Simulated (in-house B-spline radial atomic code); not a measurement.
## Ionising Rn⁺ with different functionals

Computed with an all-electron radial atomic-structure program (B-spline basis): four-component Dirac-Coulomb Hamiltonian, Fermi nucleus of rms radius 5.6915 fm, spin-restricted, spherical fractional occupations for the functionals. The ionisation energy is the difference of two self-consistent energies, [Xe] 4f14 5d10 6s2 6p5 → [Xe] 4f14 5d10 6s2 6p4, without Breit or QED terms; ε is the level of the shell that loses the electron (mean over j). The electron is taken from both j subshells in proportion to 2j + 1, so the result is a j average, not the step between ground levels.

Hybrids are left out here: with spherical fractional occupations of an open shell their exact exchange keeps a self-interaction that integer-occupation calculations don't have.

| method | rung | ΔSCF (eV) | -ε(6p) (eV) |
| --- | --- | --- | --- |
| LDA VWN5 | LDA | 20.90 | 16.42 |
| relativistic LDA | LDA | 20.88 | 16.40 |
| LDA PW92 | LDA | 20.89 | 16.42 |
| LDA exchange-only | LDA | 19.58 | 15.14 |
| PBE | GGA | 20.66 | 16.20 |
| PBEsol | GGA | ? | ? |
| BLYP | GGA | 20.49 | 16.03 |
| RPBE | GGA | 20.60 | 16.15 |
| PW91 | GGA | 20.72 | 16.26 |
| BP86 | GGA | 20.79 | 16.33 |
| AM05 | GGA | ? | ? |
| OLYP | GGA | 20.55 | 16.09 |

Q: What does PBEsol give?

A: ΔSCF 20.71 eV, and -ε(6p) = 16.24 eV.

Q: What does AM05 give?

A: ΔSCF 20.67 eV, and -ε(6p) = 16.21 eV.

Q: How do they compare with the NIST value?

A: NIST lists 18.99 eV ± 0.06 (tabulated theory, ground level to ground level). Errors run from +0.59 to +1.91 eV. The correlated functionals all miss on the same side by more than they spread, so the cause is common to them (Breit-QED terms, spin polarisation, the choice among j levels, multiplet and fine-structure energies, or a listed next ion that isn't the cheapest removal here) and closeness doesn't rank the functionals.

Cost: 12 timed runs behind this needed 2.9 to 3.3 s of wall time each (median 2.9 s), on one thread (processor not recorded).
